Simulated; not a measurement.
Program: an electronic-structure code.

Input:

```yaml
accuracy: low
crystal:
  lattice:
    - [6.049589, 0.0, 0.0]
    - [0.0, 6.049589, 0.0]
    - [0.0, 0.0, 6.049589]
  atoms:
    - { symbol: O, position: [0.87521844, 0.88636726, 0.86379121] }
    - { symbol: H, position: [0.87402883, 0.97977092, 0.72431806] }
    - { symbol: H, position: [0.97210876, 0.96610901, 0.9739777] }
    - { symbol: O, position: [0.61648541, 0.7125329, 0.28893427] }
    - { symbol: H, position: [0.63164917, 0.61519614, 0.15904967] }
    - { symbol: H, position: [0.6844426, 0.85782875, 0.2416301] }
    - { symbol: O, position: [0.11172465, 0.59288168, 0.6164436] }
    - { symbol: H, position: [0.00905983, 0.67153217, 0.73264491] }
    - { symbol: H, position: [0.03713909, 0.44778723, 0.59293821] }
    - { symbol: O, position: [0.40490655, -0.04622214, 0.64908275] }
    - { symbol: H, position: [0.33843582, -0.02058601, 0.80771707] }
    - { symbol: H, position: [0.52504775, 0.05674602, 0.61029941] }
    - { symbol: O, position: [0.5858057, 0.43053341, -0.07572119] }
    - { symbol: H, position: [0.54605984, 0.27640976, -0.02559514] }
    - { symbol: H, position: [0.68114808, 0.4010823, -0.20297826] }
    - { symbol: O, position: [0.16670717, 0.55919676, 0.16560709] }
    - { symbol: H, position: [0.24051896, 0.51888303, 0.02061587] }
    - { symbol: H, position: [0.09379933, 0.4351382, 0.2220124] }
    - { symbol: Mg, position: [0.29908387, 0.77989842, 0.3936908] }
    - { symbol: Cl, position: [0.82791708, 0.18719994, 0.47252744] }
    - { symbol: Cl, position: [0.26405017, 0.08138743, 1.09916799] }
basis:
  ecutwfc: 420.0
kpoints:
  mp_grid: { grid: [1, 1, 1] }
hamiltonian:
  xc: pbe
  dispersion: d3bj
scf:
  occupations: { method: fermi_dirac, width: 0.05 }
  lower_state_search: "off"
  max_iter: 74
md:
  timestep: 0.5
  n_steps: 25
  ensemble: nve
  temperature: 250.0
  initial_velocities: maxwell_boltzmann
  seed: 523651
  friction: 0.01
```

Launched with:

```bash
$ dft run input.yaml --threads 1 --pin off --max-ram 3072MiB --backend cpu --events-out ev --progress --plain --runs-dir out
```

**Question.** Does this input run?

**Answer.** The input was rejected before any iteration.

```
Error: invalid value for `md.friction`: only applies to ensemble: nvt_langevin or npt_langevin — drop it or switch ensemble
```

Cost: the PBE-D3(BJ) dynamics run behind this (21 atoms in its input) lasted 0.02 s of wall time on one thread of Arm Neoverse V2. The host was shared, so the time is rough. The program was a development build.
